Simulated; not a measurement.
The same substitution along the group F, Cl, Br.

Calculated with an electronic-structure code (gas phase, PBE0-D4/def2-TZVP geometries, no zero-point term in ΔE). CCSD(T)/CBS is the MP2 limit (def2-TZVPP, def2-QZVPP) plus CCSD(T) − MP2 in def2-TZVPP, frozen cores. This one scheme is used for every species. DFT in def2-TZVPP. For Br outer-core shells are correlated without core-valence functions, which leaves a few kJ/mol of doubt a bond. Scalar relativity is left out up to krypton. Each species was taken in one conformer, which may not be the lowest.

| reaction | r2SCAN-D4 (eV) | ωB97X-V (eV) | B2PLYP (eV) | CCSD(T)/CBS(def2) (eV) |
| --- | --- | --- | --- | --- |
| `CCCCF` + H–F → `CCCF` + `CF` | 0.47 | 0.46 | 0.46 | 0.60 |
| `CCCCCl` + HCl → `CCCCl` + `CCl` | 0.24 | 0.24 | 0.22 | 0.27 |
| `CCCCBr` + HBr → `CCCBr` + `CBr` | 0.15 | 0.16 | 0.11 | 0.17 |

Largest T1 diagnostic: 0.010, for `CCCF`.

Wall-clock times of runs on species here: PBE0-D4/def2-TZVP vibrational analysis (11 runs), 1.2 s to 3.5 min each. They ran on 2 to 4 threads of various AMD EPYC, Arm Neoverse and Intel Xeon processors (where recorded), plus one NVIDIA H100 GPU for one of the runs. Some shared hosts and GPUs; development build.
